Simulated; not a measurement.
All-electron atom: Ir in [Xe] 4f14 5d6.5 6s2 6p0.5 (fractional occupations, a model configuration). All-electron calculation, scalar-relativistic Kohn-Sham, SOGGA, spin-polarised, spherical densities, point nucleus; open shells are filled with parallel spins first (spin-orbit coupling, left out, can overturn this in heavy ions). Program: a radial shooting solver on a logarithmic mesh with Libxc functionals.

X-ray form factor f0, the Fourier transform of the density (f0(0) = 77):

sin(theta)/lambda (1/angstrom)  f0 (electrons)
0.05                                    75.768
0.1                                     72.736
0.15                                    68.954
0.2                                     65.048
0.25                                    61.274
0.3                                     57.711
0.4                                     51.264
0.5                                     45.710
0.6                                     40.951
0.8                                     33.245
1                                       27.287
1.25                                    21.849
1.5                                     18.283
2                                       14.349

Run time: the calculation behind this took 0.32 s of wall time on one thread (processor not recorded).
